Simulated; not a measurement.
The numbers below are computed, except where a source is named.
All-electron atom: Pa LXI in [Ar] 3d10 4s2 4p1. Level of theory: Dirac Kohn-Sham, PBEsol, spin-unpolarised, spherical densities, finite nucleus; open shells fill j = l - 1/2 first; Fermi nuclear charge, rms radius 5.6995 fm (a radial shooting solver on a logarithmic mesh with Libxc functionals).

Normalised radial functions P(r) = r R(r) (large component), r in bohr:

```
   r/bohr * 3d5/2 (the largest magnitude, 2.74, reaches the edge; | marks zero)
0.0006217 *
0.0008839 *
 0.001267 *
 0.001802 *
 0.002582 *
 0.003672 *
 0.005263 *
 0.007483 *
  0.01073 |*
  0.01525 | *
  0.02186 |    *
  0.03108 |          *
  0.04455 |                     *
  0.06335 |                                    *
  0.09007 |                                                   *
   0.1291 |                                                      *
   0.1836 |                                       *
   0.2631 |                *
   0.3741 |   *
   0.5363 *
   0.7625 *
```

3d5/2: eigenvalue -6793.7 eV, 0 radial nodes, <r> = 0.138 bohr, 90 % of the charge inside 0.212 bohr.

Cost: the calculation behind this took 0.07 s of wall time on one thread (processor not recorded).
